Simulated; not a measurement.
Results of a calculation; reference values are marked as such.
The neptunium ion Np+, 92 electrons, occupied as [Rn] 5f4 6d2 (not the ground configuration).

Code: a radial shooting solver on a logarithmic mesh with Libxc functionals. Model: scalar-relativistic Kohn-Sham, LDA (Slater exchange, Perdew-Wang correlation), spin-unpolarised, spherical densities, point nucleus.

Energy parts (eV):
part                       energy
total                  -782401.63
kinetic                 925528.59
electron-nucleus      -1985431.68
Hartree                 290207.17
exchange-correlation    -12705.71

Orbitals (lengths in bohr, moments of r in powers of bohr; r(max) is where P^2 peaks):
orbital  occ.  eigenvalue (eV)    r(max)      <r^2>
1s          2        -119147.1  0.007960  0.0002535
2s          2        -22375.93   0.04748   0.003784
2p          6        -18512.70   0.04072   0.003407
3s          2        -5674.035    0.1345    0.02425
3p          6        -4605.331    0.1376    0.02613
3d         10        -3696.021    0.1125    0.02177
4s          2        -1459.187    0.2993     0.1117
4p          6        -1110.410    0.3207     0.1310
4d         10        -765.7869    0.3236     0.1427
4f         14        -402.1768    0.2801     0.1411
5s          2        -331.1490    0.6198     0.4752
5p          6        -222.3492    0.6897     0.6066
5d         10        -109.7007    0.7789     0.8429
5f          4          -9.4487     1.020      2.489
6s          2         -55.1993     1.314      2.302
6p          6         -29.2109     1.577      3.587
6d          2          -7.3488     2.349      10.47

The highest occupied level is 6d at -7.349 eV. The density falls to 0.001 e/bohr^3 at r = 4.51 bohr.

Cost: the calculation behind this took 0.3 s on one thread (processor not recorded).
